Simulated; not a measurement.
Start from `[CH3][SnH]([AlH2])[SiH3]` and change one atom or group to get `[CH3][SnH]([CH3])[AlH2]`.

PBE0-D4/def2-TZVP geometries, multiplicity 1.

Elements past krypton have def2 core potentials.

```json
{"property": "HOMO energy (ωB97M-V/def2-TZVPP) / eV", "`[CH3][SnH]([AlH2])[SiH3]`": "-8.90"}
{"property": "HOMO–LUMO gap (PBE/def2-TZVPP) / eV", "`[CH3][SnH]([AlH2])[SiH3]`": "3.14"}
{"property": "HOMO–LUMO gap (ωB97M-V/def2-TZVPP) / eV", "`[CH3][SnH]([AlH2])[SiH3]`": "8.29"}
{"property": "LUMO energy (PBE0/def2-TZVPP) / eV", "`[CH3][SnH]([AlH2])[SiH3]`": "-2.19"}
{"property": "LUMO energy (B3LYP/def2-TZVPP) / eV", "`[CH3][SnH]([AlH2])[SiH3]`": "-2.36"}
{"property": "HOMO energy (B3LYP/def2-TZVPP) / eV", "`[CH3][SnH]([AlH2])[SiH3]`": "-6.82"}
```

What does the change do to each property? (Best estimate.)

The calculation gave: 
| property | `[CH3][SnH]([CH3])[AlH2]` | shift |
| --- | --- | --- |
| HOMO energy (ωB97M-V/def2-TZVPP) / eV | -8.90 | 0.00 |
| HOMO–LUMO gap (PBE/def2-TZVPP) / eV | 3.14 | 0.00 |
| HOMO–LUMO gap (ωB97M-V/def2-TZVPP) / eV | 8.43 | 0.14 |
| LUMO energy (PBE0/def2-TZVPP) / eV | -2.06 | 0.13 |
| LUMO energy (B3LYP/def2-TZVPP) / eV | -2.25 | 0.11 |
| HOMO energy (B3LYP/def2-TZVPP) / eV | -6.76 | 0.06 |

With PBE0 the HOMO rises by 0.07 eV and the LUMO rises by 0.13 eV, so the gap widens by about 0.06 eV. PBE moves the HOMO by 0.11 eV and ωB97M-V by 0.00 eV.

B3LYP here is the variant with VWN-RPA as its local correlation; programs differ in this.

Wall-clock times of runs on species here (13 atoms): PBE0-D4/def2-TZVPP single point (2 runs), 3.3 to 4 s each; wB97M-V/def2-TZVPP single point (2 runs), 11 to 16 s each; B97M-V/def2-TZVPP single point, 15 s; PBE0-D4/def2-TZVP relaxation (2 runs), 50 s to 2 min each; PBE0-D4/def2-TZVP vibrational analysis, 3.9 min. They ran on 4 threads of Arm Neoverse V1 or Intel Xeon Platinum 8488C (where recorded). Some hosts were shared with other jobs. The program was a development build.
